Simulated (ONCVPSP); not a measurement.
# Scattering properties, ONCV potential for Lu (Z = 71)

```
Element                 : lutetium
Generator               : ONCVPSP 4.0.1
Type                    : optimised norm-conserving Vanderbilt (ONCV)
Functional              : PBE
Relativity              : scalar-relativistic
Frozen core             : [Kr] 4d10
Valence charge          : 25
Reference configuration : 4f14 5s2 5p6 5d1 6s2
Partial waves           : 5s+6s: rc 1.65 bohr, ncon 4, nbas 8, qcut 5.5 1/bohr, 2 projectors; 5p: rc 1.90 bohr, ncon 4, nbas 8, qcut 8.8 1/bohr, 2 projectors, debl 1.7 Ha; 5d: rc 1.95 bohr, ncon 4, nbas 7, qcut 5.5 1/bohr, 3 projectors, debl 0.9 Ha; 4f: rc 0.95 bohr, ncon 4, nbas 9, qcut 16.3 1/bohr, 2 projectors, debl 1.9 Ha
Local potential         : polynomial inside 0.90 bohr (lpopt 5, dvloc0 0 Ha)
Core correction         : none
```

The phase is arctan(r·R′/R) of the radial function R(r), unwrapped; energies in Ha, scanned from -4 to 5 Ha. A pole is an energy at which the radial function vanishes at the test radius. The pseudo phase is shifted by a multiple of π to meet the all-electron one at the reference energy, and phase errors are pseudo minus all-electron; the curves can meet again beyond the range given. Levels narrower than the energy grid can be missing from the lists of poles.

```csv
channel,radius (bohr),reference energy (Ha),"poles, all-electron","poles, pseudo",unbroken range about the reference energy with phases within 0.05 rad,phase error 1 Ha above the reference energy (rad)
s,1.67,-0.17,-1.45,-1.45,the whole range,+0.000
p,1.93,-1.16,-0.54,"-0.54, 4.37",below 4.2,-0.000
d,1.98,-0.06,1.36,1.36,the whole range,+0.000
f,0.96,-0.35,1.26,1.26,the whole range,+0.000
```

Note: ghosts flagged at negative energy: s at -131.9 eV; GHOST(+) flagged for p at 120.8 eV. A true bound ghost makes a file unfit for plane-wave use.

Phases in the f channel:

```
E (Ha)  all-electron  pseudo
 -3.98         0.959   0.959
 -3.50         0.873   0.874
 -3.02         0.749   0.749
 -2.54         0.558   0.559
 -2.06         0.255   0.255
 -1.58        -0.188  -0.188
 -1.10        -0.664  -0.664
 -0.62        -1.017  -1.017
 -0.14        -1.244  -1.244
  0.34        -1.392  -1.392
  0.82        -1.497  -1.497
  1.30        -1.577  -1.577
  1.78        -1.642  -1.642
  2.26        -1.699  -1.699
  2.74        -1.752  -1.752
  3.22        -1.805  -1.805
  3.70        -1.859  -1.858
  4.18        -1.917  -1.917
  4.66        -1.984  -1.983
```

Cost: the ONCVPSP run behind this took 5.3 s of wall time on one thread (processor not recorded).
